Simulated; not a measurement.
Reactions of CH₆InN, SMILES `N[CH2][InH2]`.

Isolated molecules relaxed with PBE0-D4/def2-TZVP; ΔE leaves out vibrations. CCSD(T)/CBS is the MP2 limit (def2-TZVPP, def2-QZVPP) plus CCSD(T) − MP2 in def2-TZVPP, frozen cores. This one scheme is used for every species, atoms too. No spin–orbit coupling; open shells (•) take unrestricted orbitals. Spin–orbit coupling would lower the free atoms: a little for C; strongly for In. Elements past krypton have def2 core potentials. Bonds to I, In are less sure, by a few kJ/mol each and by 10 to 20 or more in all where they break to atoms, as the def2 sets lack core-valence functions. Each species was taken in one conformer, which may not be the lowest.

```csv
reaction,CCSD(T)/CBS(def2) (kcal/mol)
`N[CH2][InH2]` + HI → `[InH2][I]` + CH₃NH₂,-46.8
`N[CH2][InH2]` + CH₃OH → `C[O][InH2]` + CH₃NH₂,?
`N[CH2][InH2]` → `[CH2]N`• + `[InH2]`•,56.2
`N[CH2][InH2]` → C• + 6 H• + In• + N•,637.1
`N[CH2][InH2]` → `[CH2]` (triplet) + `[NH2][InH2]`,?
`N[CH2][InH2]` + NH₃ → `[NH2][InH2]` + CH₃NH₂,?
`N[CH2][InH2]` + H–F → `F[CH2][InH2]` + NH₃,4.9
`N[CH2][InH2]` + `N=C=O` → `O=C=[N][InH2]` + CH₃NH₂,-28.2
`N[CH2][InH2]` + `O=C=NCO` → `O=C=[N][InH2]` + `NCCO`,-34.8
`N[CH2][InH2]` + H₂ → `[CH3][InH2]` + NH₃,-28.4
```

(1) Fill in the missing values. (Estimate.)

Largest T1 diagnostic: 0.018, for `[InH2]`•.

Results:

(1) The program gave: `N[CH2][InH2]` + CH₃OH → `C[O][InH2]` + CH₃NH₂: -17.6 kcal/mol; `N[CH2][InH2]` → `[CH2]` (triplet) + `[NH2][InH2]`: +80.0 kcal/mol; `N[CH2][InH2]` + NH₃ → `[NH2][InH2]` + CH₃NH₂: -13.5 kcal/mol.

Wall-clock times of runs on species here (2 to 11 atoms): PBE0-D4/def2-TZVPP single point (19 runs), 0.05 to 7.5 s each; MP2/def2-QZVPP single point (9 runs), 3.8 to 19 s each; PBE0-D4/def2-TZVP relaxation (19 runs), 0.15 s to 2.2 min each; PBE0-D4/def2-TZVP vibrational analysis (19 runs), 0.15 s to 4.9 min each. They ran on 2 to 4 threads of various AMD EPYC, Arm Neoverse and Intel Xeon processors (where recorded). Some hosts were shared, and the program was a development build.
